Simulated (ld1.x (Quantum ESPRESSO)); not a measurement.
Co (Z = 27): TM pseudisation with PBE, scalar-relativistic reference atom.

The input file (ld1.x (Quantum ESPRESSO) 7.5):

```
&input
   title='Co', zed=27., rel=1, dft='PBE', iswitch=3,
   config='[Ar] 3d7 4s2 4p0',
   nld=3, rlderiv=3.30, eminld=-3.0, emaxld=5.0, deld=0.02
 /
 &inputp
   pseudotype=2, tm=.true., lloc=1,
   nlcc=.true., rcore=0.60,
   file_pseudopw='Co.UPF', file_wfcaegen='ae.wfc', file_wfcncgen='nc.wfc', file_beta='beta', file_chi='chi'
 /
3
4S  1  0   2.00   0.00  1.65  1.65  0.0
3D  3  2   7.00   0.00  1.05  1.05  0.0
4P  2  1   0.00   0.00  3.05  3.05  0.0
 &test
   configts(1)='3d7 4s2 4p0'
 /
```

Command:

```bash
ld1.x < Co.in > Co.out
```

Output (shortened: banner, matrices, multipoles, cross overlaps and the repeated all-electron block are left out):

```
[... start of the log left out ...]
     s(1S/1S) =  1.000000  <r> =   0.0562  <r2> =    0.0042  r(max) =   0.0366
     s(2S/2S) =  1.000000  <r> =   0.2555  <r2> =    0.0770  r(max) =   0.2131
     s(2P/2P) =  1.000000  <r> =   0.2250  <r2> =    0.0622  r(max) =   0.1723
     s(3S/3S) =  1.000000  <r> =   0.7736  <r2> =    0.6913  r(max) =   0.6648
     s(3P/3P) =  1.000000  <r> =   0.8160  <r2> =    0.7864  r(max) =   0.6816
     s(3D/3D) =  1.000000  <r> =   1.0711  <r2> =    1.5569  r(max) =   0.6648
     s(4S/4S) =  1.000000  <r> =   2.8937  <r2> =    9.7888  r(max) =   2.3202
     s(4P/4P) =  1.000000  <r> =   4.4224  <r2> =   23.7598  r(max) =   3.2517

     ------------------------ End of All-electron run ------------------------

     --------------------- Generating NC pseudopotential ---------------------

      Generating local pot.: lloc=1, matching radius rcloc =   3.0500

      Computing core charge for nlcc:

       r > 0.60 : true rho core
       r < 0.60 : rho core = a sin(br)/r    a=  20.34  b=   3.07

      Integrated core pseudo-charge :   9.10

      Wfc   4S  rcut= 1.656  Using Troullier-Martins method

      Wfc   3D  rcut= 1.056  Using Troullier-Martins method

     ------------------- End of pseudopotential generation -------------------

     Computing logarithmic derivative in   3.31326

 %%%%%%%%%%%%%%%%%%%%%%%%%%%%%%%%%%%%%%%%%%%%%%%%%%%%%%%%%%%%%%%%%%%%%%%%%%%%%%
     Error in routine run_pseudo (1):
     Errors in PS-KS equation
 %%%%%%%%%%%%%%%%%%%%%%%%%%%%%%%%%%%%%%%%%%%%%%%%%%%%%%%%%%%%%%%%%%%%%%%%%%%%%%

     stopping ...
```

The run stopped because the pseudo-atom solver did not find the valence states with the expected number of nodes, which is the usual sign of a ghost state.

The run took about 0.36 s on one core of a shared server CPU.
